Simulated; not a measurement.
**Abstraction of Br: CBrClF2 + AlHBr → CClF2 + AlHBr2**

Species: CBrClF2 `FC(F)(Cl)Br`, singlet; AlHBr `[AlH][Br]`, doublet; CClF2 (chlorodifluoromethyl radical) `F[C](F)Cl`, doublet; AlHBr2 `[Br][AlH][Br]`, singlet. A radical takes Br: the energy is the difference in strength between the C–Br bond broken and the Al–Br bond made.

Shapes, held fixed at every level: PBE0-D4/def2-TZVP. Programs: an electronic-structure code. The zero-point and thermal change to 298 K, harmonic and unscaled (PBE0-D4/def2-TZVP), is +2.0 kJ/mol.

| level | kind | ΔH(298 K) (kJ/mol) | less CCSD(T)/def2-TZVPP | core time (sum over the molecules) |
| --- | --- | --- | --- | --- |
| HF/def2-SVP | Hartree–Fock | -203.8 | -50.1 | – |
| BHLYP-D4/def2-TZVPP | global hybrid | -170.0 | -16.3 | 19 s |
| PBE0-D4/def2-TZVPP | global hybrid | -149.4 | +4.3 | 17 s |
| r2SCAN0-D4/def2-TZVPP | global hybrid | -165.0 | -11.3 | 31 s |
| B2PLYP/def2-TZVPP | double hybrid | -158.0 | -4.3 | 29 s |
| CCSD(T)/def2-SVP | coupled cluster or CI | -160.9 | -7.2 | 19 s |
| CCSD/def2-SVP | coupled cluster or CI | -167.0 | -13.3 | – |
| CCSD(T)/def2-TZVPP | coupled cluster or CI | -153.7 | 0.0 | 2.8 min |

The highest level, CCSD(T)/def2-TZVPP, gives ΔH(298 K) = -153.7 kJ/mol; the levels span -203.8 to -149.4. The column of differences is taken from that level and isn't an error. No measured value is set beside it here. Open shells run unrestricted unless RO is named. Relativity is left out for Br unless named. Correlated rows may include outer-core shells of Br, which these sets cover unevenly. Core time is wall time times threads, on shared x86 and Arm servers, and rough.

Time and hardware: 28 timed runs behind this (inputs of 3 to 5 atoms) took 1.4 to 61 s of wall time each (median 3.2 s), on 2 threads (processor not recorded). For example: PBE0-D4/def2-TZVPP single point (4 runs), 1.4 to 3.1 s each; BHLYP-D4/def2-TZVPP single point (4 runs), 1.5 to 3.3 s each; r2SCAN0-D4/def2-TZVPP single point (4 runs), 2.3 to 5.5 s each; PBE0-D4/def2-TZVP vibrational analysis (4 runs), 25 to 61 s each. Each time covers all that its run computed. The program was a development build.
